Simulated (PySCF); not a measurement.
C₄H₃N₂, SMILES [c]1cncnc1, multiplicity 2.

Coordinates come from a PBE-D3(BJ)/def2-SVP optimisation. The isomer is the one that the SMILES or the coordinates give; other isomers of the formula were not compared.

Two levels are set side by side: PBE/def2-TZVP (PySCF) and M06-2X/def2-TZVP (PySCF). Same geometry, gas phase. Differences are taken from unrounded values.

```tsv
quantity	M06-2X
α-spin orbital gap (eV)	8.18
β-spin orbital gap (eV)	6.95
dipole moment (D)	1.41
mean polarisability (bohr³)	54.4
```

What does PBE give, and how far is it from M06-2X? (Estimate from the structure and the level; the computed values follow.)


| quantity | PBE | PBE minus M06-2X |
|---|---|---|
| α-spin orbital gap (eV) | 3.39 | -4.79 |
| β-spin orbital gap (eV) | 2.08 | -4.87 |
| dipole moment (D) | 0.92 | -0.48 |
| mean polarisability (bohr³) | 57.2 | 2.9 |

Loosely held outer electrons make PBE densities more polarisable. Differences between two approximate levels are no errors against the true value.

Rough cost on one machine, each run with all the roots and properties that it gave: M06-2X against PBE about 2 times.
